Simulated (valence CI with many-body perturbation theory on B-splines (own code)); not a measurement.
## Forbidden lines of Hs26+

Calculated by valence CI with perturbative core correlation (CI+MBPT): four valence electrons over a frozen Dirac-Fock core [Xe] 4f14 5d10, radial functions for each j: 7 s, 7 p, 7 d, 7 f, 4 g, 2 h, with the one-electron correlation potential Σ1 (screened to all orders), the two-electron term Σ2, the three-electron term Σ3, Breit, model QED; selected single and double excitations, second order for the rest, scaled by the run's own slope (own B-spline code, finite nucleus).

The last digits are not significant, and no measured levels were compared; by estimate large intervals hold to a few tenths of a per cent, small ones and those within an open d or f shell to about a per cent. The start configuration was taken from a lighter ion of the sequence.

Lines 51 to 100 of 120 in falling wavelength, among levels below 34.465 eV, chosen from the decays that carry over 1 % of a level's rate. Wavelengths and rates use the calculated energies. S is in atomic units (e²a₀⁴ for E2 and M2, e²a₀⁶ for E3), for M1 in squared Bohr magnetons. Weak lines are less certain than strong ones. Lines between different terms over intervals too small for the method are left out, as are lines whose strength nearly cancels. Where a level lies close to another of its J and parity, the split of strength between their lines is uncertain.

Levels are named by their leading jj configuration (3d3/2^4 stands for four electrons in 3d with j = 3/2), which in mixed levels can hold well under half, so a name can repeat and another be missing. Letters in brackets count levels of one name in rising energy.

| λ vac (nm) | Upper | Lower | Type | A (s⁻¹) | S (a.u.) |
| --- | --- | --- | --- | --- | --- |
| 234.2 | (5f5/2^2 5f7/2 6s) J=2 [c] | (5f5/2^3 6s) J=3 | M1 | 1.38e+02 | 3.29e-01 |
| 226.9 | (5f5/2 5f7/2 6s^2) J=3 | (5f5/2^2 6s^2) J=2 | M1 | 1.59e+03 | 4.81e+00 |
| 223.9 | (5f5/2 5f7/2^2 6s) J=6 [a] | (5f5/2^2 5f7/2 6s) J=5 [b] | M1 | 1.70e+02 | 9.20e-01 |
| 223.3 | (5f5/2^2 5f7/2^2) J=7 [a] | (5f5/2 5f7/2 6s^2) J=6 | M1 | 6.90e+02 | 4.28e+00 |
| 221.6 | (5f5/2 5f7/2^2 6s) J=4 [b] | (5f5/2^2 5f7/2 6s) J=3 [b] | M1 | 6.93e+02 | 2.52e+00 |
| 217.7 | (5f5/2^2 5f7/2 6s) J=3 [c] | (5f5/2^3 6s) J=2 [b] | M1 | 8.53e+02 | 2.28e+00 |
| 214.4 | (5f5/2 5f7/2^2 6s) J=2 [a] | (5f5/2^2 5f7/2 6s) J=2 [b] | M1 | 5.94e+02 | 1.08e+00 |
| 211.2 | (5f5/2^2 5f7/2 6s) J=2 [b] | (5f5/2^3 6s) J=2 [a] | M1 | 6.08e+02 | 1.06e+00 |
| 209.8 | (5f5/2^3 5f7/2) J=2 [b] | (5f5/2^4) J=2 | M1 | 4.82e+02 | 8.26e-01 |
| 206.5 | (5f5/2 5f7/2^2 6s) J=2 [a] | (5f5/2^2 5f7/2 6s) J=1 [a] | M1 | 2.93e+02 | 4.78e-01 |
| 204.9 | (5f5/2^2 5f7/2^2) J=6 [a] | (5f5/2^3 5f7/2) J=5 [a] | M1 | 1.90e+03 | 7.88e+00 |
| 204.2 | (5f5/2 5f7/2^2 6s) J=5 [a] | (5f5/2^2 5f7/2 6s) J=5 [b] | M1 | 1.53e+03 | 5.31e+00 |
| 202.1 | (5f5/2^2 5f7/2 6s) J=2 [c] | (5f5/2^3 6s) J=2 [b] | M1 | 4.12e+02 | 6.30e-01 |
| 201.7 | (5f5/2^2 5f7/2 6s) J=3 [b] | (5f5/2^3 6s) J=2 [a] | M1 | 1.15e+03 | 2.44e+00 |
| 201.4 | (5f5/2^2 5f7/2 6s) J=3 [d] | (5f5/2^3 6s) J=3 | M1 | 7.82e+02 | 1.66e+00 |
| 201.3 | (5f5/2 5f7/2 6s^2) J=5 | (5f5/2^2 6s^2) J=4 | M1 | 2.72e+03 | 9.03e+00 |
| 201.0 | (5f5/2^3 5f7/2) J=4 [a] | (5f5/2^4) J=4 | M1 | 1.82e+03 | 4.94e+00 |
| 198.5 | (5f5/2 5f7/2^2 6s) J=8 [a] | (5f5/2^2 5f7/2 6s) J=7 [a] | M1 | 9.91e+02 | 4.89e+00 |
| 198.4 | (5f5/2^2 5f7/2 6s) J=1 [a] | (5f5/2^3 6s) J=1 | M1 | 1.37e+03 | 1.19e+00 |
| 194.7 | (5f5/2^2 5f7/2 6s) J=1 [b] | (5f5/2^3 6s) J=2 [b] | M1 | 2.21e+02 | 1.82e-01 |
| 191.6 | (5f5/2^2 5f7/2 6s) J=2 [b] | (5f5/2^3 6s) J=1 | M1 | 2.44e+02 | 3.18e-01 |
| 190.6 | (5f5/2 5f7/2^2 6s) J=4 [c] | (5f5/2^2 5f7/2 6s) J=4 [b] | M1 | 8.83e+02 | 2.04e+00 |
| 190.3 | (5f5/2 5f7/2^2 6s) J=4 [a] | (5f5/2^2 5f7/2 6s) J=3 [a] | M1 | 1.61e+03 | 3.70e+00 |
| 190.2 | (5f7/2^2 6s^2) J=6 | (5f5/2^3 5f7/2) J=5 [a] | M1 | 2.11e+03 | 6.98e+00 |
| 189.6 | (5f5/2^2 5f7/2 6s) J=5 [a] | (5f5/2^3 6s) J=4 | M1 | 2.62e+03 | 7.29e+00 |
| 185.9 | (5f7/2^2 6s^2) J=4 | (5f5/2 5f7/2 6s^2) J=4 | M1 | 1.47e+03 | 3.16e+00 |
| 185.7 | (5f7/2^2 6s^2) J=4 | (5f5/2 5f7/2 6s^2) J=3 | M1 | 1.72e+03 | 3.67e+00 |
| 181.8 | (5f5/2^2 5f7/2 6s) J=2 [d] | (5f5/2^3 6s) J=3 | M1 | 6.74e+02 | 7.51e-01 |
| 181.4 | (5f5/2 5f7/2^2 6s) J=6 [b] | (5f5/2^2 5f7/2 6s) J=7 [a] | M1 | 1.44e+02 | 4.13e-01 |
| 178.4 | (5f5/2 5f7/2^2 6s) J=6 [b] | (5f5/2^2 5f7/2 6s) J=5 [b] | M1 | 1.60e+03 | 4.37e+00 |
| 178.0 | (5f5/2 5f7/2^2 6s) J=4 [a] | (5f5/2^2 5f7/2 6s) J=4 [a] | M1 | 1.06e+03 | 1.99e+00 |
| 177.3 | (5f5/2^2 5f7/2 6s) J=3 [d] | (5f5/2^3 6s) J=2 [b] | M1 | 8.27e+02 | 1.20e+00 |
| 174.1 | (5f5/2^2 5f7/2 6s) J=5 [b] | (5f5/2^3 6s) J=5 | M1 | 1.55e+03 | 3.34e+00 |
| 171.9 | (5f5/2 5f7/2 6s^2) J=3 | (5f5/2^2 6s^2) J=4 | M1 | 9.30e+01 | 1.23e-01 |
| 171.7 | (5f5/2 5f7/2^2 6s) J=7 [a] | (5f5/2^2 5f7/2 6s) J=6 [a] | M1 | 3.53e+03 | 9.93e+00 |
| 171.7 | (5f5/2 5f7/2 6s^2) J=4 | (5f5/2^2 6s^2) J=4 | M1 | 9.59e+02 | 1.62e+00 |
| 171.6 | (5f5/2^3 5f7/2) J=3 [a] | (5f5/2^4) J=4 | M1 | 6.10e+02 | 8.00e-01 |
| 170.7 | (5f5/2 5f7/2^2 6s) J=2 [a] | (5f5/2^2 5f7/2 6s) J=3 [a] | M1 | 4.37e+02 | 4.03e-01 |
| 169.3 | (5f5/2^2 5f7/2 6s) J=2 [c] | (5f5/2^3 6s) J=2 [a] | M1 | 4.00e+02 | 3.60e-01 |
| 168.2 | (5f5/2^2 5f7/2 6s) J=0 | (5f5/2^3 6s) J=1 | M1 | 1.18e+03 | 2.08e-01 |
| 168.0 | (5f5/2 5f7/2^2 6s) J=2 [a] | (5f5/2^2 5f7/2 6s) J=2 [a] | M1 | 1.64e+03 | 1.45e+00 |
| 165.8 | (5f5/2 5f7/2^2 6s) J=3 [a] | (5f5/2^2 5f7/2 6s) J=2 [a] | M1 | 1.47e+03 | 1.74e+00 |
| 165.1 | (5f5/2^2 5f7/2^2) J=6 [a] | (5f5/2 5f7/2 6s^2) J=5 | M1 | 2.13e+03 | 4.62e+00 |
| 164.4 | (5f5/2 5f7/2^2 6s) J=6 [a] | (5f5/2^2 5f7/2 6s) J=5 [a] | M1 | 4.10e+03 | 8.78e+00 |
| 164.1 | (5f5/2^2 5f7/2 6s) J=1 [b] | (5f5/2^3 6s) J=2 [a] | M1 | 5.42e+02 | 2.66e-01 |
| 163.0 | (5f5/2^3 5f7/2) J=1 [a] | (5f5/2^2 6s^2) J=2 | M1 | 1.30e+02 | 6.28e-02 |
| 161.8 | (5f5/2^2 5f7/2 6s) J=2 [d] | (5f5/2^3 6s) J=2 [b] | M1 | 5.93e+02 | 4.66e-01 |
| 160.4 | (5f7/2^2 6s^2) J=4 | (5f5/2 5f7/2 6s^2) J=5 | M1 | 2.20e+02 | 3.02e-01 |
| 158.9 | (5f5/2 5f7/2^2 6s) J=4 [b] | (5f5/2^2 5f7/2 6s) J=4 [a] | M1 | 7.11e+02 | 9.52e-01 |
| 158.0 | (5f5/2 5f7/2 6s^2) J=2 | (5f5/2^2 6s^2) J=2 | M1 | 1.57e+03 | 1.15e+00 |

The calculation behind this needed 4.9 min of wall time on one thread of Intel Xeon at 2.3 GHz. The host was shared with other jobs, which can slow a run.
